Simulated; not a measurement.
Born–Oppenheimer molecular dynamics of F3GeHO (6 atoms, charge 0, multiplicity 1). It starts from a relaxed structure.

Theory: RKS PBE/def2-SVP.

```json
{
  "ensemble": "NVE (velocity Verlet)",
  "time step": "0.5 fs",
  "steps asked": "150",
  "starting velocities drawn for": "1000 K",
  "seed": "627864"
}
```

First frame:

```xyz
6
Properties=species:S:1:pos:R:3
Ge -0.025 0.021 -0.017
F 0.009 -0.029 1.712
F 1.613 0.026 -0.554
O -0.840 1.444 -0.643
H -1.788 1.260 -0.789
F -0.801 -1.435 -0.548
```

Task: What does the run give?

Result: The run went to its last step.

```json
{"steps done": "150", "time covered": "75 fs", "mean temperature over the second half": "516 K", "spread of the potential energy over the second half": "9.6 meV per atom", "mean potential energy of the second half above the start": "41.8 meV per atom"}
```

The conserved energy stayed within 0.2 meV per atom of its start (net change 0.08 meV per atom), so the integration is sound. Over the second half the temperature averaged 0.52 of the 1000 K drawn at the start: a run that starts near a minimum puts about half its kinetic energy into the potential. A run of 0.075 ps of so small a system gives no equilibrium averages.

Task: What happens to the structure?

Result: The same pairs are bonded in the first frame and the last. Pairs count as bonded within 1.25 times the sum of covalent radii (0.12 Å more for H–H). This is one draw of velocities; another would differ in detail.

Task: How do temperature and energy run in time?

Result: 
| time (fs) | T (K) | potential energy less start (eV) | conserved less start (meV/atom) |
| --- | --- | --- | --- |
| 0.0 | 1000 | 0.000 | 0.00 |
| 2.5 | 883 | 0.061 | 0.09 |
| 5.0 | 623 | 0.196 | 0.10 |
| 7.5 | 375 | 0.324 | 0.14 |
| 10.0 | 297 | 0.365 | 0.14 |
| 12.5 | 419 | 0.301 | 0.06 |
| 15.0 | 549 | 0.234 | 0.12 |
| 17.5 | 733 | 0.138 | 0.03 |
| 20.0 | 760 | 0.125 | 0.13 |
| 22.5 | 723 | 0.144 | 0.03 |
| 25.0 | 566 | 0.225 | 0.15 |
| 27.5 | 496 | 0.261 | 0.04 |
| 30.0 | 376 | 0.323 | 0.11 |
| 32.5 | 299 | 0.363 | 0.13 |
| 35.0 | 319 | 0.353 | 0.09 |
| 37.5 | 371 | 0.326 | 0.15 |
| 40.0 | 471 | 0.274 | 0.04 |
| 42.5 | 479 | 0.270 | 0.14 |
| 45.0 | 567 | 0.224 | 0.03 |
| 47.5 | 540 | 0.239 | 0.14 |
| 50.0 | 545 | 0.235 | 0.05 |
| 52.5 | 446 | 0.287 | 0.13 |
| 55.0 | 408 | 0.307 | 0.08 |
| 57.5 | 365 | 0.329 | 0.09 |
| 60.0 | 354 | 0.335 | 0.15 |
| 62.5 | 465 | 0.277 | 0.05 |
| 65.0 | 523 | 0.247 | 0.17 |
| 67.5 | 666 | 0.173 | 0.03 |
| 70.0 | 681 | 0.166 | 0.13 |
| 72.5 | 726 | 0.142 | 0.04 |
| 75.0 | 639 | 0.187 | 0.08 |

The run took 6.1 min on 1 thread of Arm Neoverse V1, with other jobs on the host, peak memory 0.12 GiB.
